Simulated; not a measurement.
Rf VII, configuration [Rn] 5f12 (the NIST ground configuration). Method: Dirac Kohn-Sham, LB94 model potential, spin-unpolarised, spherical densities, finite nucleus; open shells fill j = l - 1/2 first; Fermi nuclear charge, rms radius 5.95 fm (estimated from 0.836 A^(1/3) + 0.57 fm); computed with a radial shooting solver on a logarithmic mesh with Libxc functionals.

Spin-orbit splittings of the eigenvalues, e(l+1/2) - e(l-1/2), with zeta = 2 splitting/(2l+1) and mean radii in bohr:

| shell | occ. | splitting (eV) | zeta (eV) | <r> j=l-1/2 | <r> j=l+1/2 |
|---|---|---|---|---|---|
| 2p | 6 | 7243 | 4829 | 0.03652 | 0.04855 |
| 3p | 6 | 1720 | 1146 | 0.1128 | 0.1342 |
| 3d | 10 | 319.5 | 127.8 | 0.1148 | 0.1209 |
| 4p | 6 | 472.9 | 315.3 | 0.2573 | 0.2975 |
| 4d | 10 | 81.94 | 32.78 | 0.2901 | 0.3012 |
| 4f | 14 | 23.39 | 6.684 | 0.2820 | 0.2872 |
| 5p | 6 | 129.1 | 86.05 | 0.5360 | 0.6201 |
| 5d | 10 | 18.84 | 7.537 | 0.6687 | 0.6959 |
| 5f | 12 | 3.313 | 0.9465 | 0.8751 | 0.8961 |
| 6p | 6 | 24.56 | 16.38 | 1.196 | 1.406 |

Cost: the run behind this took 0.25 s (wall time) on one thread (processor not recorded).
